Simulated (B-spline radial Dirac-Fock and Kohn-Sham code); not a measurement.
# What relativity does to the binding energies of Cf³⁺

System: californium as Cf³⁺, [Rn] 5f9.

Both columns are ΔSCF binding energies of the configuration average from a radial atomic solver: non-relativistic Hartree-Fock with a point nucleus, and Dirac-Fock with a finite nucleus and the Coulomb interaction alone, averaged over the two j levels with weights 2j+1.

```
shell  Hartree-Fock (eV)  Dirac-Fock (eV)  shift (eV)  shift (%)
   1s           115217.5         135893.4   +20675.86     +17.95
   2s            20410.5          26188.9    +5778.42     +28.31
   2p            19763.7          21769.2    +2005.40     +10.15
   3s             5330.3           6834.1    +1503.80     +28.21
   3p             5010.5           5591.6     +581.05     +11.60
   3d             4419.2           4389.5      -29.69      -0.67
   4s             1444.1           1865.2     +421.11     +29.16
   4p             1291.9           1449.2     +157.28     +12.17
   4d             1009.2            998.3      -10.91      -1.08
   4f              614.0            565.7      -48.23      -7.86
   5s              352.3            460.2     +107.97     +30.65
   5p              289.0            324.5      +35.50     +12.28
   5d              176.1            169.7       -6.32      -3.59
   5f              46.51            37.27       -9.24     -19.87
   6s              73.61            94.26      +20.65     +28.06
   6p              53.21            58.18       +4.97      +9.35
```

Relativity binds 1s, 2s, 2p, 3s, 3p, 4s, 4p, 5s, 5p, 6s, 6p more strongly, among those listed most of all 5s in relative terms, and 3d, 4d, 4f, 5d, 5f more weakly, because the contracted s and p shells screen the nucleus better.

Values without a named source are computed, but for edge energies of neutral atoms, which are taken from tables.
